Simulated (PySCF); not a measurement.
## AtC: a composite coupled-cluster calculation

State: ²Π, doublet, unpaired electrons π ↑. De refers to At + C. ROHF-based CCSD(T) in PySCF 2.14 with At cc-pVTZ-PP with ECP60, C cc-pVTZ and At cc-pVQZ-PP with ECP60, C cc-pVQZ (frozen core orbitals: 10; scalar-relativistic core potentials). Correlation energies are extrapolated as n⁻³ (n = 3, 4), Hartree–Fock as (n+1)·exp(−9√n). CV is the change on freezing 4 orbitals instead, in At cc-pwCVTZ-PP with ECP60, C cc-pwCVTZ.

```
         Level  Re (Å)  ωe (cm⁻¹)  ωexe (cm⁻¹)  αe (cm⁻¹)  De (eV)
    CCSD(T)/TZ  2.1526      586.8         3.03    0.00231    2.423
    CCSD(T)/QZ  2.1419      590.0         2.97    0.00231    2.541
        HF/CBS  2.1619      574.3         2.38    0.00211    0.775
       MP2/CBS  2.1104      616.7         2.88    0.00232    2.523
      CCSD/CBS  2.1356      595.2         2.90    0.00230    2.325
   CCSD(T)/CBS  2.1384      592.6         2.97    0.00232    2.609
CCSD(T)/CBS+CV  2.1254      597.0         2.96    0.00234    2.667
```

Question: How much is left between CCSD(T)/QZ and the basis-set limit, and how much do the triples give at the limit?

Answer: CCSD(T)/CBS less CCSD(T)/QZ: -3.5 mÅ in Re, +2.6 cm⁻¹ in ωe and +0.068 eV in De. CCSD(T)/CBS less CCSD/CBS: +2.8 mÅ in Re, -2.6 cm⁻¹ in ωe and +0.284 eV in De.

Question: What do the later terms add?

Answer: CV: -13.0 mÅ in Re, +4.4 cm⁻¹ in ωe and +0.058 eV in De, each against the row above.

The T1 diagnostic is 0.044, large enough to doubt a single reference. The state was picked by a PBE0 search and need not be the measured ground state. Spin–orbit coupling, excitations beyond (T) and corrections to the Born–Oppenheimer picture are left out, and spin–orbit coupling matters for open p, d or f shells this heavy.

The whole job (state search and all basis sets along the bond) took about 44 min on 4 threads of Arm Neoverse V1 (shared host), peak memory 12 GiB.
